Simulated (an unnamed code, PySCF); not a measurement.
Reaction (SMILES): CCCCC=O → C[CH]CCC=O + H atom (the C-H bond at the site shown breaks; other sites are not compared here)
Each molecule is optimised on its own at B3LYP-D3(BJ)/def2-TZVP (unnamed code), one conformer each, not searched for the lowest. Frequencies are from the unnamed code or PySCF.
Geometry of the first species:
```xyz
16

C     -2.8458    -0.2890    -0.3223
C     -1.4366    -0.6095    -0.8115
C     -0.3516     0.0296     0.0516
C      1.0540    -0.2890    -0.4349
C      2.1628     0.3166     0.3806
O      2.0079     1.0084     1.3534
H     -2.9965    -0.6454     0.6993
H     -3.6035    -0.7559    -0.9539
H     -3.0261     0.7885    -0.3252
H     -1.2934    -1.6951    -0.8296
H     -1.3227    -0.2713    -1.8469
H     -0.4568    -0.3033     1.0875
H     -0.4861     1.1142     0.0746
H      1.2333    -1.3722    -0.4619
H      1.2041     0.0410    -1.4716
H      3.1871     0.0795     0.0192
```

Property: bond dissociation energy (enthalpy at 298 K, with B3LYP-D3(BJ) rigid-rotor harmonic-oscillator terms), in kJ/mol. Correlated levels leave the core frozen unless marked. UHF or UKS for open shells. No spin-orbit coupling. No relativistic terms. CBS(X,Y): correlation extrapolated as X^-3; Hartree-Fock from the larger set. [CCSD(T)-MP2]/basis is that difference in the basis named.

| level | program | bond dissociation energy (kJ/mol) |
|---|---|---|
| HF/6-31G* | unnamed code | 311.2 |
| PBE-D4/def2-TZVPD | unnamed code + dftd4 | 392.2 |
| revPBE-D4/def2-TZVPD | unnamed code + dftd4 | 388.1 |
| revPBE/def2-TZVPD | unnamed code | 383.1 |
| PBE0-D3(BJ)/def2-TZVPD | unnamed code + dftd3 | 394.8 |
| PBE0/def2-TZVP | unnamed code | 393.9 |
| PBE0/def2-QZVPP | unnamed code | 394.3 |
| HSE06-D3(BJ)/def2-TZVPD | unnamed code + dftd3 | 394.5 |
| RPA@PBE/cc-pVTZ | unnamed code | 411.0 |
| MP2/6-31G* | unnamed code | 382.8 |
| RI-MP2/cc-pVTZ | unnamed code | 411.9 |
| CCSD/STO-3G | unnamed code | 476.9 |
| CCSD(T) with core electrons/cc-pwCVTZ | unnamed code | 412.2 |
| RI-MP2/CBS(cc-pVTZ,cc-pVQZ)+[CCSD(T)-MP2]/cc-pVDZ | unnamed code | 420.0 |
| RI-MP2/CBS(cc-pVTZ,cc-pVQZ)+[CCSD(T)-MP2]/cc-pVTZ | unnamed code | 418.1 |
